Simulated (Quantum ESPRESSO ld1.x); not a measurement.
Species: Cm5+. Configuration: [Rn] 5f5. Method: scalar-relativistic Kohn-Sham, LDA (Slater exchange, Perdew-Zunger correlation), spin-polarised, spherical densities, point nucleus; open shells are filled with parallel spins first; computed with ld1.x of Quantum ESPRESSO 7.5.

Normalised radial functions P(r) = r R(r), r in bohr:

r	5d up	6p down
0.001083	0.0000	0.0032
0.00125	0.0001	0.0040
0.001444	0.0001	0.0051
0.001668	0.0001	0.0063
0.001926	0.0002	0.0079
0.002242	0.0003	0.0101
0.002589	0.0004	0.0126
0.00299	0.0006	0.0157
0.003454	0.0009	0.0196
0.003988	0.0013	0.0243
0.004606	0.0019	0.0301
0.005362	0.0028	0.0376
0.006193	0.0040	0.0461
0.007152	0.0058	0.0563
0.00826	0.0084	0.0683
0.009539	0.0120	0.0821
0.01102	0.0172	0.0976
0.01272	0.0245	0.1147
0.01481	0.0353	0.1337
0.01711	0.0494	0.1517
0.01976	0.0685	0.1680
0.02281	0.0938	0.1807
0.02635	0.1267	0.1870
0.03043	0.1682	0.1837
0.03542	0.2221	0.1661
0.04091	0.2822	0.1330
0.04725	0.3486	0.0825
0.05457	0.4164	0.0154
0.06302	0.4770	-0.0634
0.07278	0.5185	-0.1444
0.08472	0.5250	-0.2164
0.09785	0.4793	-0.2537
0.113	0.3701	-0.2442
0.1305	0.1935	-0.1778
0.1507	-0.0400	-0.0575
0.1741	-0.3013	0.0960
0.2026	-0.5547	0.2523
0.234	-0.7125	0.3455
0.2703	-0.7351	0.3429
0.3121	-0.5906	0.2271
0.3605	-0.2840	0.0169
0.4163	0.1373	-0.2313
0.4808	0.5922	-0.4376
0.5597	1.0046	-0.5245
0.6464	1.2489	-0.4364
0.7465	1.3124	-0.1908
0.8621	1.2080	0.1533
0.9957	0.9883	0.5084
1.15	0.7224	0.7901
1.339	0.4588	0.9467
1.546	0.2641	0.9471
1.785	0.1337	0.8281
2.062	0.0588	0.6386
2.381	0.0220	0.4334
2.75	0.0068	0.2565
3.202	0.0016	0.1252
3.697	0.0003	0.0533
4.27	0.0000	0.0187
4.932	0.0000	0.0053

5d up: eigenvalue -181.33 eV, 2 radial nodes at r = 0.147, 0.398 bohr, <r> = 0.799 bohr, 90 % of the charge inside 1.16 bohr. 6p down: eigenvalue -76.897 eV, 4 radial nodes at r = 0.0562, 0.159, 0.364, 0.811 bohr, <r> = 1.57 bohr, 90 % of the charge inside 2.23 bohr.

Timing: the run behind this took 2.5 s (wall time) on one thread (processor not recorded).
